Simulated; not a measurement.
One change: `BCB(C)Cl` becomes `C=CB(C)Cl`.

PBE0-D4/def2-TZVP geometries, multiplicity 1. Each molecule was computed in one conformer, which needn't be the lowest.

```
                               property  `BCB(C)Cl`
   HOMO–LUMO gap (PBE0/def2-TZVPP) / eV        6.54
     LUMO energy (PBE0/def2-TZVPP) / eV       -1.85
      HOMO energy (PBE/def2-TZVPP) / eV       -7.06
      LUMO energy (PBE/def2-TZVPP) / eV       -2.82
HOMO–LUMO gap (ωB97M-V/def2-TZVPP) / eV       10.78
    LUMO energy (B3LYP/def2-TZVPP) / eV       -2.06
```

(1) Give the same properties after the change, and the shifts. (An estimate is asked.)

Results:

(1) The program gave:
```
                               property  `C=CB(C)Cl`  shift
   HOMO–LUMO gap (PBE0/def2-TZVPP) / eV         6.41  -0.13
     LUMO energy (PBE0/def2-TZVPP) / eV        -1.82   0.03
      HOMO energy (PBE/def2-TZVPP) / eV        -6.99   0.07
      LUMO energy (PBE/def2-TZVPP) / eV        -2.76   0.06
HOMO–LUMO gap (ωB97M-V/def2-TZVPP) / eV        10.70  -0.08
    LUMO energy (B3LYP/def2-TZVPP) / eV        -2.02   0.04
```

B3LYP here is the variant with VWN-RPA as its local correlation; programs differ in this.

Positive LUMOs are unbound, so they and the gaps depend on the basis.

Wall times of runs on species here (11 to 12 atoms): PBE0-D4/def2-TZVPP single point (2 runs), 2.3 to 3.1 s each; B97M-V/def2-TZVPP single point, 8 s; PBE0-D4/def2-TZVP relaxation (2 runs), 54 to 82 s each; PBE0-D4/def2-TZVP vibrational analysis, 2 min. They ran on 4 threads of Arm Neoverse V1 or Arm Neoverse V2. The hosts were shared, and the program was a development build.
